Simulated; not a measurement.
Gas-phase electronic energies from the program, PBE0-D4/def2-TZVP geometries. CBS: MP2 limit from def2 TZ/QZ plus the TZ coupled-cluster correction, frozen cores. This one scheme is used for every species. Functionals use def2-TZVPP. For Br outer-core shells are correlated without core-valence functions, which leaves a few kJ/mol of doubt a bond. Scalar relativity is left out up to krypton. One conformer a species, not always the lowest.

Reaction (formal exchange of groups at a B–C bond): `C=C(Br)BC` + `NBO` → `CBBN` + `C=C(O)Br`

CCSD(T)/CBS gives +59.2 kcal/mol.

(1) Another level gave +53.0 kcal/mol. Which?
A. PBE0/def2-TZVPP
B. r2SCANh-D4/def2-TZVPP
C. PBE/def2-TZVPP
D. CCSD/def2-TZVPP

Largest T1 diagnostic among the species: 0.012.

Results:

(1) C. PBE 53.0, PBE0 54.8, r2SCANh-D4 56.9, CCSD/def2-TZVPP 58.7 kcal/mol.

Leaving LDA and LC-ωPBE aside and taking each functional with its dispersion term where it has one, the values, not all of them listed here, spread over 6.0 kcal/mol, from revPBE-D4 to BHLYP-D4. LDA lies +1.0 kcal/mol from PBE without D4. The D4 term adds +0.9 kcal/mol with B3LYP and +0.5 kcal/mol with PBE0; it sums over pairs of atoms, weighted by their polarisabilities, and B3LYP, whose exchange is more repulsive, gets the larger term. From PBE to PBE0 (25 % exact exchange), in def2-TZVPP and without D4, ΔE moves by +1.8 kcal/mol.

B3LYP here is the variant with VWN-RPA as its local correlation; programs differ in this.

CCSD(T)/CBS has its own doubt, a few kJ/mol and more with outer-core shells, so smaller differences from it don't rank the levels.

Wall-clock times of runs on species here (7 to 11 atoms): revPBE-D4/def2-TZVPP single point (4 runs), 1.8 to 2.4 s each; PBE0-D4/def2-TZVPP single point (4 runs), 1.8 to 2.9 s each; r2SCANh-D4/def2-TZVPP single point (4 runs), 2.7 to 4.9 s each; PBE0-D4/def2-TZVP vibrational analysis (4 runs), 62 s to 2.3 min each. They ran on 2 to 4 threads of Arm Neoverse V2 or virtual AMD Turin (where recorded). Some hosts were shared with other jobs. The program was a development build.
